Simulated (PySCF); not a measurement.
H₃As, triplet, at the geometry of the source list (a higher spin typed on purpose: for a closed-shell molecule this is an excited state), atoms displaced at random by about 0.03 Å a coordinate.

Here is a job for PySCF.
```python
from pyscf import gto, scf, dft

mol = gto.Mole()
mol.atom = '''
    As    0.012395   -0.034243    0.686804
    H    -0.665449   -0.995405   -0.246199
    H    -0.521902    1.143653   -0.219030
    H     1.134504   -0.105038   -0.183720
'''
mol.basis = '6-31g'
mol.charge = 0
mol.spin = 2
mol.verbose = 3
mol.build()

mf = dft.UKS(mol)
mf.xc = 'pbe0'
mf.kernel()
g = mf.nuc_grad_method()
grad = g.kernel()
```

Q: What does this run give for the Mulliken (on the basis functions themselves) charges in atom order, total energy, dipole moment, <S^2>, nuclear repulsion energy, number of basis functions?

A: 
```json
{
  "Mulliken (on the basis functions themselves) charges in atom order": "As1 0.13, H2 -0.01, H3 -0.13, H4 0.01",
  "total_energy": "-2236.7728 Eh",
  "dipole_moment": "0.43 D",
  "<S^2>": "2.005",
  "nuclear_repulsion_energy": "35.7372 Eh",
  "number_of_basis_functions": "33"
}
```

These values belong to the state on which the SCF converged, which isn't shown to be the lowest.
